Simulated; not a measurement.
Numerical settings for the neptunium ion Np+, [Rn] 5f4 6d1 7s1. Method: scalar-relativistic Kohn-Sham, r2SCAN, spin-unpolarised, spherical densities, finite nucleus; meta-GGA in the generalised Kohn-Sham scheme; Fermi nuclear charge, rms radius 5.7436 fm; computed with a radial shooting solver on a logarithmic mesh with Libxc functionals. The defaults (mesh step 0.008 in ln r, mesh end at 40 bohr or more with all orbitals vanishing there, Anderson mixing 0.5 over 9 steps, residual threshold near 1e-9 with the energy settled to 1e-9 hartree or 1e-11 of itself, here a cap of 73 iterations) give E = -28751.416 hartree and 6d at -7.754 eV in 14 iterations. Run on one thread of a shared host, so times are rough (Arm Neoverse V2): 0.18 s of CPU time, 0.18 s wall, 14 iterations on 2398 mesh points. Changes against that run (0 stands for a change within the tolerance of the run):

\begin{tabular}{lrrrrr}
setting & iterations & converged & E (mhartree) & e(6d) (meV) & CPU (s) \\ \hline
mesh step in ln r 0.012 & 14 & yes & +0.00783 & 0 & 0.12 \\
mesh step in ln r 0.003 & 14 & yes & 0 & +0.00824 & 0.46 \\
mesh step in ln r 0.2 & 4 & no & diverged & - & 0.01 \\
residual threshold 0.01 & 11 & yes & 0 & +0.28 & 0.15 \\
residual threshold 0.001 & 11 & yes & 0 & +0.28 & 0.15 \\
mixing 2.5 & 13 & yes & 0 & -0.0308 & 0.18 \\
linear mixing, mixing 0.2 & 62 & yes & +0.0034 & +0.00858 & 0.63 \\
linear mixing, mixing 1 & 73 & no & +4.55e+05 & -8.53e+05 & 2.4 \\
mixing history 3 & 13 & yes & 0 & +0.0622 & 0.17 \\
iteration cap 3 & 3 & no & +282 & -680 & 0.05 \\
\end{tabular}

No run marked as converged misses the energy by more than 1 mhartree. A mesh that ends early acts as a hard wall.
